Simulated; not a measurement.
C2H6AlN can be A, `C[C](=N)[AlH2]`, or B, `CC#[N+][AlH3-]`.

Calculated with an electronic-structure code (gas phase, PBE0-D4/def2-TZVP geometries, no zero-point term in ΔE). CCSD(T)/CBS adds triple-zeta CCSD(T) − MP2 to the extrapolated MP2 energy (def2 sets, frozen cores). Functionals use def2-TZVPP. Each species was taken in one conformer, which may not be the lowest.

(1) Which is lower in electronic energy at CCSD(T)/CBS, and by how much? (Estimate.)

(2) Give E(B) − E(A) in kcal/mol with CCSD(T)/def2-SVP, r2SCAN-D4, CCSD(T)/def2-TZVPP, PBE0-D4, MP2/def2-TZVPP, CCSD/def2-TZVPP, BLYP-D4. (Estimate.)

(3) Does the order hold for the free energy at 298.15 K (harmonic terms from PBE0-D4)? (An estimate is asked.)

Largest T1 diagnostic: 0.012.

Results:

(1) The program gave: B, by 14.3 kcal/mol.

(2) The calculation gave: CCSD(T)/def2-SVP -19.0, r2SCAN-D4 -14.1, CCSD(T)/def2-TZVPP -15.8, PBE0-D4 -11.2, MP2/def2-TZVPP -17.4, CCSD/def2-TZVPP -16.4, BLYP-D4 -14.9. None reverses the order clearly.

(3) The program gave: Yes: G(B) − G(A) = -17.7 kcal/mol, for one conformer each. Modes under 60 cm⁻¹, often nearly free rotors, make the harmonic entropy too high.

From r2SCAN to r2SCAN0 (25 % exact exchange), in def2-TZVPP and without D4, E(B) − E(A) moves by +0.8 kcal/mol. Leaving LDA and LC-ωPBE aside and taking each functional with its dispersion term where it has one, the values, not all of them listed here, spread over 6.3 kcal/mol, from B97M-V to HSE06-D4. LDA lies +3.1 kcal/mol from PBE without D4.

Wall times of runs on species here (10 atoms): BLYP-D4/def2-TZVPP single point (2 runs), 1.8 to 2.7 s each; CCSD(T)/def2-SVP single point (2 runs), 3.5 s each; B97M-V/def2-TZVPP single point (2 runs), 7 to 12 s each; PBE0-D4/def2-TZVP vibrational analysis (2 runs), 1.7 to 2.7 min each. They ran on 2 threads of AMD EPYC 7R13 or Arm Neoverse V1. The hosts were shared with other jobs. The program was a development build.
